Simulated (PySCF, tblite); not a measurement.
Isomers of C6H9ClNP, one GFN2-xTB conformer each. Single-point energies are computed at PBE0/pcSseg-1 (PySCF, gas phase, no added dispersion term), electronic only.

| SMILES | GFN2-xTB relative energy (kcal/mol) |
| --- | --- |
| CC(C)n1cpcc1Cl | 0.0 |
| CC(C)n1ccpc1Cl | 0.9 |

Conformers: `[CH3:1][CH:2]([CH3:3])[n:4]1[cH:5][p:6][cH:7][c:8]1[Cl:9]` with C1–C2–N4–C5 62°; `[CH3:1][CH:2]([CH3:3])[n:4]1[cH:5][cH:6][p:7][c:8]1[Cl:9]` with C1–C2–N4–C5 -62°.

Question: What does PBE0/pcSseg-1 give for the same structures?

Answer: 
```
        SMILES  PBE0/pcSseg-1 E (Eh)  PBE0/pcSseg-1 (kcal/mol)  GFN2-xTB (kcal/mol)  point group
CC(C)n1cpcc1Cl           -1089.66287                       0.0                  0.0           Cs
CC(C)n1ccpc1Cl           -1089.66140                       0.9                  0.9           Cs
```

Both levels put the same isomer lowest. Neighbours under 2.5 kcal/mol apart (CC(C)n1cpcc1Cl and CC(C)n1ccpc1Cl) can change places with a better method, another conformer or zero-point energy.

Question: Which frontier levels, dipoles and rotational constants go with these structures?

Answer: 
```tsv
SMILES	HOMO (eV, PBE0/pcSseg-1)	LUMO (eV)	dipole (D)	A, B, C (MHz)
CC(C)n1cpcc1Cl	-6.37	-0.33	3.38	1353, 1108, 701.2
CC(C)n1ccpc1Cl	-6.22	-0.33	4.12	1562, 1046, 724.3
```

Question: What happens when harmonic zero-point energies from GFN2-xTB frequencies are added?

Answer: 
| SMILES | ZPE (kcal/mol) | electronic (kcal/mol) | with ZPE (kcal/mol) |
| --- | --- | --- | --- |
| CC(C)n1cpcc1Cl | 87.3 | 0.0 | 0.0 |
| CC(C)n1ccpc1Cl | 87.4 | 0.9 | 1.0 |

The zero-point energies span 0.1 kcal/mol. The order is unchanged.

Wall times with 18 atoms in the input, where recorded: PBE0/pcSseg-1 NMR shielding in PySCF (2 runs), 1.9 to 2.1 min each. They ran on one thread of Intel Xeon Platinum 8488C (where recorded). The times give a sense of scale. Some hosts were shared, so the times are rough.
